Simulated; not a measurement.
`CCC(CC(F)(F)C(C)(F)F)S(C)(=O)=O` with charge -1. Total charge -1; doublet. Geometry r2SCAN-D4/def2-SVP.

Cartesian coordinates in Å:
```
C -0.159 -1.598 -2.166
C 0.927 -0.552 -1.912
C 0.608 0.192 -0.613
C -0.358 1.358 -0.789
C -1.344 1.562 0.347
F -2.084 2.698 0.039
F -0.679 1.856 1.513
C -2.278 0.426 0.621
C -2.095 -0.574 1.681
F -2.838 -0.028 -0.539
F 0.162 -2.066 0.989
S 2.150 0.728 0.249
C 1.905 0.067 1.898
O 2.218 2.208 0.303
O 3.303 -0.001 -0.329
H -0.210 -2.245 -1.272
H -1.153 -1.136 -2.298
H 0.059 -2.203 -3.063
H 1.035 0.156 -2.758
H 1.898 -1.054 -1.792
H 0.249 -0.616 0.088
H 0.189 2.308 -0.921
H -0.971 1.188 -1.689
H -1.212 -1.270 1.444
H -3.011 -1.180 1.789
H -1.881 -0.070 2.636
H 1.252 0.757 2.447
H 1.410 -0.925 1.754
H 2.908 0.012 2.345
```

In the doublet geometry the species has come apart into loosely held pieces.

(1) Estimate the α-spin orbital energies around the gap (eV) with PBE-D4/def2-SVP, PBE0-D4/def2-SVP.

## Answers

(1) 
| orbital | PBE-D4/def2-SVP | PBE0-D4/def2-SVP |
| --- | --- | --- |
| HOMO−5 | -2.78 | -4.47 |
| HOMO−4 | -2.66 | -4.19 |
| HOMO−3 | -1.87 | -3.67 |
| HOMO−2 | -1.55 | -3.31 |
| HOMO−1 | -1.39 | -3.11 |
| HOMO | -0.40 | -2.08 |
| LUMO | 4.36 | 5.21 |
| LUMO+1 | 4.43 | 5.35 |
| LUMO+2 | 4.58 | 5.53 |
| LUMO+3 | 4.84 | 5.75 |
| LUMO+4 | 5.04 | 6.01 |
| LUMO+5 | 5.20 | 6.18 |
| β HOMO | -1.35 | -3.08 |
| β LUMO | 1.15 | 2.15 |

Wall-clock times with 29 atoms in the input: PBE-D4/def2-SVP single point, 17 s; PBE0-D4/def2-SVP single point, 25 s. They ran on 4 threads of Arm Neoverse V2. Launch command: `dft run in.yaml --threads 4 --pin off --events-out ev --progress --plain --max-ram 6963MiB`. Each time covers all that its run computed. The hosts were shared with other jobs. The program was a development build.
